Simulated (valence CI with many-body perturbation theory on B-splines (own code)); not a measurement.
E1 transitions of Bk65+

Computed by configuration interaction combined with many-body perturbation theory (CI+MBPT): four valence electrons over a frozen Dirac-Fock core [Ar] 3d10, radial functions for each j: 11 s, 11 p, 9 d, 7 f, 5 g, 2 h, 1 i, with the one-electron correlation potential Σ1, the two-electron term Σ2, the three-electron term Σ3, Breit, model QED; selected CI, second order for the rest (own B-spline code, finite nucleus).

The last digits are not significant, and no measured levels were compared; by estimate large intervals hold to a few tenths of a per cent, small ones and those within an open d or f shell to about a per cent.

Lines 1 to 50 of 249 in falling wavelength, among levels below 11113 × 10³ cm⁻¹, chosen from the strongest by gf and those to the six lowest levels. Wavelengths and rates use the calculated energies. Electric multipoles are in the length gauge, E1 and E2 with the static RPA response of the core. Weak lines are less certain than strong ones. Lines between different terms over intervals too small for the method are left out, as are lines whose strength nearly cancels. The highest levels of a list are the least certain.

Levels are named by their leading jj configuration (3d3/2^4 stands for four electrons in 3d with j = 3/2), which in mixed levels can hold well under half, so a name can repeat and another be missing. Letters in brackets count levels of one name in rising energy.

```csv
λ vac (nm),Upper,Lower,A (s⁻¹),S (a.u.)
9.405,(4s 4p1/2 4p3/2 4d3/2) J=3 [a],(4s^2 4p3/2 4d3/2) J=2,9.93e+09,2.85e-02
8.871,(4s 4p1/2 4p3/2 4d5/2) J=4 [a],(4s^2 4p3/2 4d5/2) J=4,7.08e+09,2.19e-02
8.735,(4s 4p1/2^2 4d3/2) J=2,(4s^2 4p1/2 4d3/2) J=1,2.23e+10,3.67e-02
8.712,(4s 4p1/2 4p3/2 4d3/2) J=4,(4s^2 4p3/2 4d3/2) J=3,2.49e+10,7.33e-02
8.331,(4s 4p1/2 4p3/2 4d5/2) J=4 [b],(4s^2 4p3/2 4d5/2) J=3,1.13e+10,2.90e-02
8.006,(4s 4p1/2 4p3/2 4d3/2) J=2 [b],(4s^2 4p3/2 4d3/2) J=2,2.69e+10,3.40e-02
7.996,(4s 4p1/2 4p3/2 4d5/2) J=5,(4s^2 4p3/2 4d5/2) J=4,3.53e+10,9.80e-02
7.967,(4s 4p1/2 4p3/2 4d5/2) J=3 [a],(4s^2 4p3/2 4d5/2) J=2,1.43e+10,2.50e-02
7.934,(4s 4p1/2^2 4f5/2) J=2,(4s^2 4p1/2 4f5/2) J=2,1.52e+10,1.87e-02
7.918,(4s 4p1/2^2 4p3/2) J=2,(4s^2 4p1/2 4p3/2) J=2,2.95e+10,3.61e-02
7.860,(4s 4p1/2 4p3/2 4d3/2) J=1 [b],(4s^2 4p3/2 4d3/2) J=0,2.56e+10,1.84e-02
7.847,(4s 4p1/2 4p3/2 4d5/2) J=4 [c],(4s^2 4p3/2 4d5/2) J=3,2.52e+10,5.41e-02
7.840,(4s 4p1/2 4p3/2^2) J=3,(4s^2 4p3/2^2) J=2,3.42e+10,5.69e-02
7.835,(4s 4p1/2^2 4f5/2) J=3,(4s^2 4p1/2 4f5/2) J=2,4.34e+10,7.21e-02
7.803,(4s 4p1/2^2 4d5/2) J=3,(4s^2 4p1/2 4d5/2) J=3,3.05e+10,5.00e-02
7.782,(4s 4p1/2 4p3/2 4d3/2) J=2 [c],(4s^2 4p3/2 4d3/2) J=1,2.04e+10,2.37e-02
7.772,(4s 4p1/2 4p3/2 4d3/2) J=3 [b],(4s^2 4p3/2 4d3/2) J=2,1.61e+10,2.61e-02
7.722,(4s 4p1/2^2 4d5/2) J=3,(4s^2 4p1/2 4d5/2) J=2,4.24e+10,6.75e-02
7.701,(4s 4p1/2 4p3/2 4d3/2) J=1 [c],(4s^2 4p3/2 4d3/2) J=1,4.23e+10,2.86e-02
7.688,(4p1/2^2 4p3/2^2) J=2,(4s 4p1/2 4p3/2^2) J=2 [b],2.98e+10,3.34e-02
7.656,(4s 4p1/2 4p3/2 4d5/2) J=3 [b],(4s^2 4p3/2 4d5/2) J=2,2.50e+10,3.88e-02
7.656,(4s 4p1/2^2 4f7/2) J=4,(4s^2 4p1/2 4f7/2) J=4,3.47e+10,6.92e-02
7.645,(4s 4p1/2 4p3/2 4d3/2) J=3 [c],(4s^2 4p3/2 4d3/2) J=3,4.43e+10,6.84e-02
7.635,(4s 4p1/2^2 4f7/2) J=4,(4s^2 4p1/2 4f7/2) J=3,5.93e+10,1.17e-01
7.621,(4s 4p1/2^2 4p3/2) J=2,(4s^2 4p1/2 4p3/2) J=1,3.30e+10,3.60e-02
7.595,(4s 4p1/2 4p3/2 4d5/2) J=1 [a],(4s^2 4p3/2 4d5/2) J=2,2.78e+10,1.80e-02
7.592,(4s 4p1/2 4p3/2 4d5/2) J=1 [c],(4s^2 4p3/2 4d5/2) J=1,3.93e+10,2.55e-02
7.536,(4s 4p1/2^2 4d3/2) J=1,(4s^2 4p1/2 4d3/2) J=2,6.74e+10,4.27e-02
7.525,(4s 4p1/2 4p3/2^2) J=1 [a],(4s^2 4p3/2^2) J=0,2.87e+10,1.81e-02
7.502,(4s 4p1/2 4p3/2 4d5/2) J=2 [c],(4s^2 4p3/2 4d5/2) J=1,4.42e+10,4.60e-02
7.480,(4s 4p1/2^2 4f5/2) J=2,(4s^2 4p1/2 4f5/2) J=3,6.89e+10,7.12e-02
7.454,(4s 4p1/2 4p3/2 4d5/2) J=2 [b],(4s^2 4p3/2 4d5/2) J=2,3.45e+10,3.53e-02
7.405,(4s 4p1/2^2 4f7/2) J=3,(4s^2 4p1/2 4f7/2) J=4,6.83e+10,9.59e-02
7.392,(4s 4p1/2^2 4f5/2) J=3,(4s^2 4p1/2 4f5/2) J=3,4.09e+10,5.70e-02
7.385,(4s 4p1/2^2 4f7/2) J=3,(4s^2 4p1/2 4f7/2) J=3,2.14e+10,2.97e-02
7.271,(4s 4p1/2^2 4d3/2) J=2,(4s^2 4p1/2 4d3/2) J=2,4.87e+10,4.62e-02
7.258,(4s 4p1/2^2 4d5/2) J=2,(4s^2 4p1/2 4d5/2) J=3,7.40e+10,6.98e-02
7.207,(4s 4p1/2 4p3/2 4d5/2) J=3 [d],(4s^2 4p3/2 4d5/2) J=3,4.28e+10,5.53e-02
7.188,(4s 4p1/2^2 4d5/2) J=2,(4s^2 4p1/2 4d5/2) J=2,2.02e+10,1.85e-02
7.127,(4s 4p1/2 4p3/2 4d5/2) J=4 [b],(4s^2 4p3/2 4d5/2) J=4,2.44e+10,3.92e-02
7.095,(4s 4p1/2 4p3/2 4d5/2) J=2 [d],(4s^2 4p3/2 4d5/2) J=3,5.76e+10,5.08e-02
7.084,(4p1/2^2 4p3/2^2) J=0,(4s 4p1/2 4p3/2^2) J=1 [a],1.07e+11,1.88e-02
6.983,(4s 4p1/2^2 4p3/2) J=1,(4s^2 4p1/2 4p3/2) J=2,9.22e+10,4.65e-02
6.957,(4s 4p1/2 4p3/2^2) J=1 [a],(4s^2 4p3/2^2) J=2,3.41e+10,1.70e-02
6.900,(4s 4p1/2 4p3/2^2) J=2 [b],(4s^2 4p3/2^2) J=2,5.39e+10,4.37e-02
6.866,(4s 4p1/2 4p3/2 4d5/2) J=3 [c],(4s^2 4p3/2 4d5/2) J=4,5.77e+10,6.45e-02
6.812,(4s 4p1/2 4p3/2^2) J=1 [b],(4s^2 4p3/2^2) J=2,3.86e+10,1.81e-02
6.783,(4s 4p1/2 4p3/2 4d3/2) J=1 [d],(4s^2 4p3/2 4d3/2) J=2,4.36e+10,2.01e-02
6.781,(4p1/2^2 4p3/2^2) J=2,(4s 4p1/2 4p3/2^2) J=3,1.11e+11,8.58e-02
6.770,(4s 4p1/2 4p3/2 4d5/2) J=4 [c],(4s^2 4p3/2 4d5/2) J=4,2.60e+10,3.58e-02
```

Run time: the calculation behind this took 2.9 min of wall time on one thread of Arm Neoverse V2. The host was shared, so the time is rough.
